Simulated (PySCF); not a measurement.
The numbers are results of PySCF with PBE0-D4/def2-TZVP, not measurements. Gas-phase values, no solvent. One relaxed conformer stands for a flexible species; it need not be the lowest. Delta-SCF ions had no search for a lower state. Excitations are Tamm–Dancoff values on a coarser integration grid. The basis has no diffuse functions, so Rydberg states are missing or too high.

Reference species (SMILES): `B[C@@H](C)O` (neutral, multiplicity 1).

| Item | Result |
|---|---|
| vertical ionisation energy (Delta-SCF) | 10.16 eV |
| T1 excitation (TDA) | 4.34 eV |

Changed species: `C(BC)O` (C–B–C–O torsion -179°, B–C–O–H torsion -1°).

### Question
Give the shifts of the vertical ionisation energy (Delta-SCF) and T1 excitation (TDA).

### Answer
the vertical ionisation energy (Delta-SCF) rises by 0.23 eV, to 10.39 eV; the T1 excitation (TDA) rises by 0.82 eV, to 5.16 eV.
